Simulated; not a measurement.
Input (B2GP-PLYP/def2-TZVPD):

Input:
```yaml
crystal:
  periodic: [false, false, false]
  atoms:
    - {symbol: I, position_ang: [-0.00000000, -0.00000000, -1.66521061]}
    - {symbol: I, position_ang: [0.00000000, 0.00000000, 1.66521061]}
basis:
  gaussian:
    orbitals: def2-TZVPD
hamiltonian:
  xc: {name: B2GP-PLYP}
total_charge: -1
magnetization: {spin_polarized: true, initial_magnetization: 1}
correlation: {electrons: outside_noble_gas}
```

Output:

```
WARN dft: RAYON_NUM_THREADS=1 ignored (pool sized by the plan → 1); use --threads N
Functional definition: B2GP-PLYP
integrals: 0.11 GiB planned
1062 factors; integrals over basis functions are off by at most 4.0e-4 eV
mean field: 0.78 GiB planned
mean field evaluation 1: about -16182.4212 eV, gradient 9.2e0 eV
mean field evaluation 2: about -16182.4611 eV, gradient 9.1e0 eV
mean field evaluation 4: about -16182.8334 eV, gradient 1.0e0 eV
mean field evaluation 8: about -16182.8422 eV, gradient 1.6e-2 eV
mean field evaluation 16: about -16182.8423 eV, gradient 5.4e-5 eV
mean field -16182.84225126 eV, -594.7084836093 hartree, gradient 2.3e-6 eV, S^2 0.760594; 2 other end points of the search recorded, 0 dependent functions left out
18 core orbitals not correlated
reference -16182.84235297 eV, -594.7084873471 hartree; 8, 7 occupied and 92, 93 virtual orbitals, 1062 factors
second order -8.76901681 eV of doubles, -0.00000000 eV of singles
Total energy: -16185.99919902 eV, -594.8244992997 hartree
```
